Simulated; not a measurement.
Program: an electronic-structure code. Geometries: PBE0-D4/def2-TZVP. ΔE: electronic, gas phase. CCSD(T)/CBS adds triple-zeta CCSD(T) − MP2 to the extrapolated MP2 energy (def2 sets, frozen cores). This one scheme is used for every species. DFT in def2-TZVPP. B3LYP here is the variant with VWN-RPA as its local correlation; programs differ in this. For Ge outer-core shells are correlated without core-valence functions, which leaves a few kJ/mol of doubt a bond. Scalar relativity is left out up to krypton. One conformer a species, not always the lowest.

`[CH3][GeH]([OH])[BH]O` + `NS` → `OBS` + `[CH3][GeH]([NH2])[OH]`  (formal exchange of groups at a B–Ge bond)

CCSD(T)/CBS gives -52.3 kcal/mol.

Task: Another level gave -52.9 kcal/mol. Which?
A. B3LYP-D4/def2-TZVPP
B. SCS-MP2/def2-TZVPP
C. CCSD/def2-TZVPP
D. ωB97M-V/def2-TZVPP

Result: C. CCSD/def2-TZVPP -52.9, B3LYP-D4 -50.5, ωB97M-V -51.5, SCS-MP2/def2-TZVPP -54.0 kcal/mol.

Largest T1 diagnostic among the species: 0.013.

From PBE to PBE0 (25 % exact exchange), in def2-TZVPP and without D4, ΔE moves by −1.8 kcal/mol.

CCSD(T)/CBS has its own doubt, a few kJ/mol and more with outer-core shells, so smaller differences from it don't rank the levels.

Wall times of runs on species here (5 to 12 atoms): PBE0-D4/def2-TZVPP single point (4 runs), 0.65 to 3.5 s each; CCSD(T)/def2-TZVPP single point (4 runs), 2.4 s to 5.4 min each. They ran on 2 to 4 threads of various AMD EPYC, Arm Neoverse and Intel Xeon processors (where recorded). Some hosts were shared, so the times are rough. The program was a development build.
